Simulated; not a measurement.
Valence configurations of Am (all share [Rn]). Calculated with a radial shooting solver on a logarithmic mesh with Libxc functionals: scalar-relativistic Kohn-Sham, PBEsol, spin-unpolarised, spherical densities, finite nucleus; Fermi nuclear charge, rms radius 5.9048 fm. Energies are relative to 5f7 7s2; eigenvalues in eV.

| valence | E (eV) | e(5f) | e(6d) | e(7p) | e(7s) |
|---|---|---|---|---|---|
| 5f7 7s2 | 0.000 | -2.575 | - | - | -3.902 |
| 5f7 6d2 | 5.452 | -1.952 | -0.993 | - | - |
| 5f5 6d2 7s2 | 7.964 | -9.636 | -2.985 | - | -4.877 |
| 5f7 6d1 7s1 | 2.715 | -2.148 | -1.025 | - | -3.759 |
| 5f7 7s1.5 7p0.5 | 1.519 | -3.395 | - | -1.322 | -4.418 |
| 5f7 6d1 7p1 | 5.626 | -3.540 | -2.043 | -1.617 | - |
| 5f7 7s1 7p1 | 3.091 | -4.165 | - | -1.673 | -4.870 |
| 5f6.5 7s2 7p0.5 | 1.435 | -5.516 | - | -1.469 | -4.881 |
| 5f5.5 7s2 7p1.5 | 8.192 | -11.872 | - | -2.398 | -6.688 |

NIST lists [Rn] 5f7 7s2 as the ground configuration; this level of theory agrees among the configurations tried. The energies are those of spherical spin-averaged densities, not of single terms. No valid solution was reached for [Rn] 5f8 7s1.

Run times: 10 timed runs behind this (1 unconverged or failed) lasted 0.23 to 2.5 s of wall time each (median 0.25 s), on one thread (processor not recorded).
